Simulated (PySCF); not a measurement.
Compound: CoCp(C2F4)2, C9H5CoF8 (singlet state).
SMILES: `F[C]1(F)=[C](F)(F)->[Co+]<-123456(<-[cH]1[cH]->2[cH]->3[cH-]->4[cH]->51)<-[C](F)(F)=[C]->6(F)F`

The closed-shell ground state was solved at several levels (PySCF, density fitting, gas phase, non-relativistic). Geometry: PBE0-D3(BJ)/def2-SVP; no solvent, vibrations or thermal averaging.

| level | basis functions | HOMO (eV) | LUMO (eV) | gap (eV) | dipole (D) |
| --- | --- | --- | --- | --- | --- |
| B3LYP/pcSseg-1 (pcSseg-2 on Co) | 387 | -7.27 | -2.38 | 4.89 | 4.02 |
| PBE0/pcSseg-1 (pcSseg-2 on Co) | 387 | -7.50 | -2.12 | 5.38 | 4.03 |
| B3LYP/def2-SVPD | 438 | -7.40 | -2.56 | 4.84 | 4.37 |

Task: What might PBE/pcSseg-1 (pcSseg-2 on Co) (387 basis functions) give for the same quantities?

Result: HOMO -6.15 eV, LUMO -3.03 eV, gap 3.12 eV, dipole 3.36 D.

Task: Over all these levels, which gives the widest orbital gap and which the narrowest?

Result: PBE0/pcSseg-1 (pcSseg-2 on Co) (global hybrid, 25 % exact exchange) has the widest, 5.38 eV, and PBE/pcSseg-1 (pcSseg-2 on Co) (GGA) the narrowest, 3.12 eV. The two share the basis. From the narrowest to the widest the HOMO moves by -1.35 eV and the LUMO by +0.91 eV.

Task: In the pcSseg-1 (pcSseg-2 on Co) basis, how does the gap go with the fixed share of exact exchange?

Result: PBE (0 %) 3.12 eV; B3LYP (20 %) 4.89 eV; PBE0 (25 %) 5.38 eV. Each rise in the share widens the gap here.

Task: How far do the dipole and the HOMO energy spread over the levels?

Result: The dipole runs from 3.36 to 4.37 D (mean 3.95 D) and the HOMO from -7.50 to -6.15 eV.

Wall times with 23 atoms in the input: B3LYP/pcSseg-1 Co:pcSseg-2 NMR shielding, 1.8 min; PBE0/pcSseg-1 Co:pcSseg-2 NMR shielding, 2.7 min; TDDFT B3LYP/def2-SVPD, 3.4 min; PBE/pcSseg-1 Co:pcSseg-2 NMR shielding, 5.5 min. They ran on 2 threads of AMD EPYC 9R45. Each time covers all that its run computed. The hosts were shared with other jobs.
